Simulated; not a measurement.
Task: The mean radii <r> (bohr) of the occupied orbitals of an atom or ion are listed with their occupations. All-electron calculation, Dirac Kohn-Sham, PBE, spin-unpolarised, spherical densities, point nucleus. Program: a radial shooting solver on a logarithmic mesh with Libxc functionals.

orbital  occ.      <r>
1s1/2       2  0.01044
2s1/2       2  0.04296
2p1/2       2  0.03382
2p3/2       4  0.04655
3s1/2       2   0.1134
3p1/2       2   0.1055
3p3/2       4   0.1282
3d3/2       4   0.1095
3d5/2       6   0.1158
4s1/2       2   0.2438
4p1/2       2   0.2402
4p3/2       4   0.2821
4d3/2       4   0.2740
4d5/2       6   0.2854
4f5/2       6   0.2652
4f7/2       8   0.2706
5s1/2       2   0.4855
5p1/2       2   0.4961
5p3/2       4   0.5786
5d3/2       4   0.6150
5d5/2       6   0.6397
6s1/2       2   0.9742
6p1/2       2    1.033
5f5/2       6   0.7441
5f7/2       5   0.7587
6p3/2       4    1.200

Name the element and its charge. Open shells, if any, fill j = l - 1/2 first.

Result: Z = 108, hassium, charge +11: Hs11+ in [Rn] 5f11. The 1s radius gives Z: for a bare nucleus <r> = (2 gamma + 1)/(2Z) with gamma = sqrt(1 - (Z/c)^2), 0.01033 bohr for Z = 108, and screening makes it slightly larger (0.01044 here). The occupations add up to 97, and the charge is Z minus that.

Cost: the calculation behind this took 0.3 s of wall time on one thread (processor not recorded).
